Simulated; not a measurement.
Consider the ligand exchange at a B–C bond: `NCB1C=N1` + NH₃ → `NB1C=N1` + CH₃NH₂.

Calculated with an electronic-structure code (gas phase, PBE0-D4/def2-TZVP geometries, no zero-point term in ΔE). CCSD(T)/CBS is the MP2 limit (def2-TZVPP, def2-QZVPP) plus CCSD(T) − MP2 in def2-TZVPP, frozen cores. This one scheme is used for every species. DFT in def2-TZVPP. HSE06 is defined as in plane-wave codes. One conformer a species, not always the lowest.

```
             level  ΔE (kJ/mol)  difference from CCSD(T)/CBS
       LDA (SPW92)       -101.9                         -9.9
            PBE-D4        -93.9                         -1.9
         r2SCAN-D4        -95.3                         -3.3
          BHLYP-D4        -98.8                         -6.8
      CAM-B3LYP-D4        -99.7                         -7.7
           ωB97M-V        -93.5                         -1.5
               PBE        -95.9                         -3.9
              BLYP       -100.6                         -8.6
            r2SCAN        -96.1                         -4.1
           r2SCAN0        -97.0                         -5.0
             HSE06        -96.2                         -4.2
         CAM-B3LYP       -101.8                         -9.8
   CCSD/def2-TZVPP        -93.5                         -1.5
     HF/def2-QZVPP       -100.6                         -8.6
SCS-MP2/def2-QZVPP        -94.2                         -2.2
     MP2/CBS(def2)        -92.8                         -0.8
       CCSD(T)/CBS        -92.0                            0
```

Largest T1 diagnostic among the species: 0.012.

Leaving LDA and LC-ωPBE aside and taking each functional with its dispersion term where it has one, the values, not all of them listed here, spread over 8.0 kJ/mol, from CAM-B3LYP-D4 to revPBE-D4. LDA lies −6.0 kJ/mol from PBE without D4. At CCSD(T), def2-SVP lies −14.8 kJ/mol from the extrapolated value and def2-TZVPP −0.1 kJ/mol. The D4 term adds +3.0 kJ/mol with B3LYP and +1.9 kJ/mol with PBE0; it sums over pairs of atoms, weighted by their polarisabilities, and B3LYP, whose exchange is more repulsive, gets the larger term.

B3LYP here is the variant with VWN-RPA as its local correlation; programs differ in this.

CCSD(T)/CBS has its own doubt, a few kJ/mol and more with outer-core shells, so smaller differences from it don't rank the levels.

Wall times of runs on species here (4 to 10 atoms): CCSD(T)/def2-SVP single point (4 runs), 0.51 to 11 s each; PBE0-D4/def2-TZVPP single point (4 runs), 0.46 to 7 s each; LC-wPBE/def2-TZVPP single point (3 runs), 0.75 to 6.5 s each; B97M-V/def2-TZVPP single point (4 runs), 1.2 to 16 s each; CCSD(T)/def2-QZVPP single point, 10 s; PBE0-D4/def2-TZVP vibrational analysis (4 runs), 7.5 s to 5.9 min each. They ran on 2 threads of various AMD EPYC, Arm Neoverse and Intel Xeon processors (where recorded). Some hosts were shared, and the program was a development build.
